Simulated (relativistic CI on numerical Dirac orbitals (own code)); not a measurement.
**Electric-dipole transitions in Pa³⁶⁺**

Calculated at this level of theory: Dirac-Coulomb-Breit CI, KLI orbitals optimised for each configuration, QED by a radiative potential, unscaled Slater integrals (own radial code, finite nucleus).

Configurations in the expansion (outside the closed core [Ar] 3d10): 4s²4p⁶4d¹⁰4f⁹, 4s²4p⁶4d⁹4f¹⁰, 4s²4p⁶4d¹⁰4f⁸5s, 4s²4p⁶4d⁸4f¹¹, 4s²4p⁶4d¹⁰4f⁷5s², 4s²4p⁶4d¹⁰4f⁸5p, 4s²4p⁵4d¹⁰4f¹⁰, 4s²4p⁶4d¹⁰4f⁸5d, 4s4p⁶4d¹⁰4f¹⁰, 4p⁶4d¹⁰4f¹¹, 4s4p⁵4d¹⁰4f¹¹. Levels of other configurations are missing.

```csv
λ vac (nm),Lower,Upper,A (s⁻¹),E lower (cm⁻¹),E upper (cm⁻¹)
4.6459,4s²4p⁶4d¹⁰4f⁹ ⁴G°11/2 [3],4s²4p⁶4d¹⁰4f⁸5s ²I11/2 [359],2.01e+05,36361,2188791
4.6616,4s²4p⁶4d¹⁰4f⁹ ⁴G°11/2 [3],4s²4p⁶4d¹⁰4f⁸5s ⁶H11/2 [349],1.21e+05,36361,2181537
4.7027,4s²4p⁶4d¹⁰4f⁹ ⁶H°13/2 [5],4s²4p⁶4d¹⁰4f⁸5s ²I11/2 [368],6.45e+04,73446,2199892
4.7266,4s²4p⁶4d¹⁰4f⁹ ⁴G°11/2 [3],4s²4p⁶4d¹⁰4f⁸5s ⁴I11/2 [311],1.12e+05,36361,2152058
4.7659,4s²4p⁶4d¹⁰4f⁹ ⁴D°3/2 [4],4s²4p⁶4d¹⁰4f⁸5s ⁶F3/2 [310],5.35e+05,53500,2151724
4.7706,4s²4p⁶4d¹⁰4f⁹ ⁴G°11/2 [3],4s²4p⁶4d¹⁰4f⁸5s ⁴I13/2 [285],8.56e+04,36361,2132544
4.7762,4s²4p⁶4d¹⁰4f⁹ ⁶H°13/2 [5],4s²4p⁶4d¹⁰4f⁸5s ⁴K15/2 [330],6.86e+04,73446,2167143
4.8002,4s²4p⁶4d¹⁰4f⁹ ⁴D°3/2 [4],4s²4p⁶4d¹⁰4f⁸5s ²F5/2 [292],3.77e+05,53500,2136732
4.8107,4s²4p⁶4d¹⁰4f⁹ ⁴F°9/2 [2],4s²4p⁶4d¹⁰4f⁸5s ⁴G11/2 [263],1.70e+05,28414,2107112
4.8174,4s²4p⁶4d¹⁰4f⁹ ²D°5/2 [6],4s²4p⁶4d¹⁰4f⁸5s ⁴F3/2 [320],1.83e+05,83340,2159145
4.8195,4s²4p⁶4d¹⁰4f⁹ ⁴F°9/2 [2],4s²4p⁶4d¹⁰4f⁸5s ⁴H11/2 [258],3.14e+04,28414,2103337
4.9167,4s²4p⁶4d¹⁰4f⁹ ⁴F°9/2 [2],4s²4p⁶4d¹⁰4f⁸5s ⁴I11/2 [233],1.23e+05,28414,2062312
4.9587,4s²4p⁶4d¹⁰4f⁹ ²K°15/2 [23],4s²4p⁶4d¹⁰4f⁸5s ²K15/2 [338],1.70e+05,155878,2172526
4.9894,4s²4p⁶4d¹⁰4f⁹ ⁴D°3/2 [4],4s²4p⁶4d¹⁰4f⁸5s ⁶G3/2 [231],1.31e+05,53500,2057744
4.9963,4s²4p⁶4d¹⁰4f⁹ ⁶H°13/2 [5],4s²4p⁶4d¹⁰4f⁸5s ²K13/2 [239],2.75e+04,73446,2074945
5.0171,4s²4p⁶4d¹⁰4f⁹ ²O°21/2 [53],4s²4p⁶4d¹⁰4f⁸5s ⁴N23/2 [400],1.74e+05,230752,2223934
5.1525,4s²4p⁶4d¹⁰4f⁹ ⁴K°11/2 [59],4s²4p⁶4d¹⁰4f⁸5s ²I13/2 [347],2.36e+05,238435,2179226
5.3451,4s²4p⁶4d¹⁰4f⁹ ²I°13/2 [31],4s²4p⁶4d¹⁰4f⁸5s ²K15/2 [226],1.47e+05,179378,2050265
5.3584,4s²4p⁶4d¹⁰4f⁹ ²H°11/2 [67],4s²4p⁶4d¹⁰4f⁸5s ⁴H13/2 [271],2.28e+05,251887,2118104
5.4007,4s²4p⁶4d¹⁰4f⁹ ²K°15/2 [108],4s²4p⁶4d¹⁰4f⁸5s ²M17/2 [342],2.34e+05,323003,2174613
```

Terms are leading LS components. Brackets give the number of a level in order of energy, since labels repeat. The list gives strong lines, with weight on those to low levels, without lines whose two gauges differ by over a factor of 2.5, among the lowest 400 of 9462 levels, so that lines to higher ones, which can be the strongest, are missing. Levels whose partners in the same complex of configurations lie outside the list can be far off, and so can their lines. Rates are taken at the computed energies, electric ones in the length gauge.

At this charge energies of transitions that change n are usually good to better than 1 %, and those within a shell (Δn = 0) to a few per cent. Terms inside the open d or f shell come out 10 to 20 % too wide with unscaled integrals.

LS names give the leading component of a level, which can be under half, so a name can repeat, a term be missing and a line seem to break the LS rules.

Cost: the calculation behind this took 9.2 s (wall time) on one thread (processor not recorded).
